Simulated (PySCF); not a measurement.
# Ge2BH8NO3

Ge2BH8NO3 is a molecule, neutral, singlet. The structure, one conformer, was relaxed in the gas phase by PBE0-D3(BJ)/def2-SVP. No frequency run checks that it is a minimum.

SMILES: OB(O)O[N]([GeH3])[GeH3]

Coordinates in Å:
```
Ge1    -1.085    1.697    0.225
N2     -0.781   -0.131    0.202
Ge3    -1.348   -1.375   -1.035
O4      0.302   -0.606    0.975
B5      1.578   -0.266    0.599
O6      1.796    0.565   -0.452
O7      2.613   -0.763    1.333
H8     -2.603    1.852    0.017
H9     -0.645    2.173    1.619
H10    -0.340    2.490   -0.867
H11    -2.511   -0.698   -1.780
H12    -1.812   -2.642   -0.294
H13    -0.208   -1.745   -2.008
H14     2.734    0.742   -0.573
H15     2.299   -1.317    2.055
```

Shieldings: GIAO PBE0/pcSseg-1. Shifts are against computed references at the same level: H TMS (σ 31.27 ppm). Core levels by delta-SCF with SCAN, pcX-2 on the ionised atom and pcseg-1 elsewhere, spin-free X2C; from the vacuum level, for chosen atoms.

Q: Give the NMR and core-level values of the distinct atoms.

A: 
| atoms | bonded to | σ (ppm) | δ (ppm) | core level (eV) |
| --- | --- | --- | --- | --- |
| Ge1 | 1 N + 3 H | 1447.0 | - | - |
| N2 | 2 Ge + 1 O | 142.6 | - | 1s 404.78 |
| Ge3 | 1 N + 3 H | 1463.7 | - | - |
| O4 | 1 B + 1 N | 196.4 | - | 1s 538.71 |
| B5 | 3 O | 79.8 | - | 1s 197.95 |
| O6 | 1 B + 1 H | 251.4 | - | 1s 539.24 |
| O7 | 1 B + 1 H | 251.6 | - | 1s 539.20 |
| H8 H9 H10 | 1 Ge | 26.33 | 4.94 | - |
| H11 H12 H13 | 1 Ge | 26.48 | 4.79 | - |
| H14 | 1 O | 28.11 | 3.15 | - |
| H15 | 1 O | 28.32 | 2.95 | - |

Values are those of this one static structure, with the three H of a rotating XH3 group averaged; atoms that internal rotation interchanges would show their mean in an NMR spectrum.

Q: Which of O4, O6, O7 holds its core electrons tightest, and by how much against the loosest?

A: O6 (bonded to 1 B + 1 H), by 0.53 eV over O4 (bonded to 1 B + 1 N).

Q: By CAM-B3LYP/def2-SVPD (TDDFT singlets, Tamm-Dancoff triplets, ionisation by delta-SCF), where does absorption start, and what does vertical ionisation take?

A: The first singlet with intensity lies at 5.82 eV (f 0.012); what lies below it is dark. The lowest singlet lies at 5.53 eV (f 0.001), the strongest of the first 6 at 6.08 eV (f 0.026), the lowest triplet at 4.97 eV; vertical ionisation takes 8.41 eV.

Shieldings and excitations lack spin-orbit coupling, which matters at and next to atoms heavier than Zn.

Cost: 3 timed runs behind this (inputs of 15 atoms) needed 35 s to 2.1 min of wall time each, on one thread of Arm Neoverse V2. Among them: PBE0/pcSseg-1 NMR shielding, 35 s; TDDFT CAM-B3LYP/def2-SVPD, 2.1 min. Each time covers all that its run computed. The hosts were shared, so the times are rough.
